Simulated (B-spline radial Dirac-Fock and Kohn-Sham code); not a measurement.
# Auger decay of the 4f7/2 hole in Hs⁵⁺

System: Hs⁵⁺ in the configuration [Rn] 5f14 6d3 (predicted ground configuration).

Method: one-electron (LDA, Dirac) transition rates at Dirac-Fock energies. Computed with an atomic code on a B-spline grid. Kinetic energies are configuration averages from the vacuum level; the two-hole energies are estimated from single-hole states.

| transition | kinetic energy (eV) | width (meV) | share (%) |
| --- | --- | --- | --- |
| N7-O1O6 | 38.08 | 25.4 | 1.9 |
| N7-O1O7 | 42.74 | 111 | 8.1 |
| N7-O3O4 | 100.6 | 59.3 | 4.3 |
| N7-O3O5 | 126.4 | 102 | 7.5 |
| N7-O2O7 | 145.5 | 89.1 | 6.5 |
| N7-O4O5 | 276.0 | 12.8 | 0.9 |
| N7-O3O6 | 303.7 | 20.3 | 1.5 |
| N7-O3O7 | 308.8 | 154 | 11.2 |
| N7-O4O7 | 459.7 | 137 | 10.0 |
| N7-O5O6 | 479.2 | 10.1 | 0.7 |
| N7-O5O7 | 485.2 | 176 | 12.9 |
| N7-O7P1 | 601.1 | 18.6 | 1.4 |
| N7-O7P2 | 639.0 | 17.2 | 1.3 |
| N7-O6O7 | 662.4 | 172 | 12.6 |
| N7-O7O7 | 667.3 | 179 | 13.1 |
| N7-O7P3 | 674.0 | 25.4 | 1.9 |

The listed channels hold 96 % of the non-radiative rate. Summed by principal shells, of 1.37 eV in all: NOO 92.3 %, NOP 7.7 %.
